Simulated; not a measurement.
Reactions of C3H5IS, SMILES `CC(=S)CI`.

Calculated with an electronic-structure code (gas phase, PBE0-D4/def2-TZVP geometries, no zero-point term in ΔE). CCSD(T)/CBS is the MP2 limit (def2-TZVPP, def2-QZVPP) plus CCSD(T) − MP2 in def2-TZVPP, frozen cores. This one scheme is used for every species, atoms too. Open shells (•) are unrestricted, without spin–orbit coupling. Spin–orbit coupling would lower the free atoms: a little for C, S; strongly for I. Elements past krypton have def2 core potentials. Bonds to I are less sure, by a few kJ/mol each and by 10 to 20 or more in all where they break to atoms, as the def2 sets lack core-valence functions. One conformer a species, not always the lowest.

| reaction | CCSD(T)/def2-SVP (kJ/mol) | CCSD/CBS(def2) (kJ/mol) | CCSD(T)/CBS(def2) (kJ/mol) |
| --- | --- | --- | --- |
| `CC(=S)CI` → 3 C• + 5 H• + I• + S• | 3496 | 3619 | 3694 |
| `CC(=S)CI` + HCl → `CC(=S)CCl` + HI | 15 | 28 | 30 |
| `CC(=S)CI` + NH₃ → `CC(N)=S` + `CI` | -42 | -36 | -32 |
| `CC(=S)CI` + H–F → `CC(=S)CF` + HI | 15 | 50 | 56 |
| `CC(=S)CI` + H₂O → `CC(O)=S` + `CI` | -34 | -16 | -13 |
| `CC(=S)CI` + `O=CO` → `O=COCI` + `CC=S` | 68 | 71 | 72 |
| `CC(=S)CI` + CH₃OH → `COCI` + `CC=S` | 36 | 47 | 48 |

Largest T1 diagnostic: 0.017, for `CC(O)=S`.

Wall times of runs on species here (2 to 10 atoms): CCSD(T)/def2-SVP single point (16 runs), 0.1 to 11 s each; PBE0-D4/def2-TZVP vibrational analysis (16 runs), 0.8 s to 4 min each. They ran on 2 to 4 threads of various AMD EPYC and Arm Neoverse processors (where recorded). Some hosts were shared, and the program was a development build.
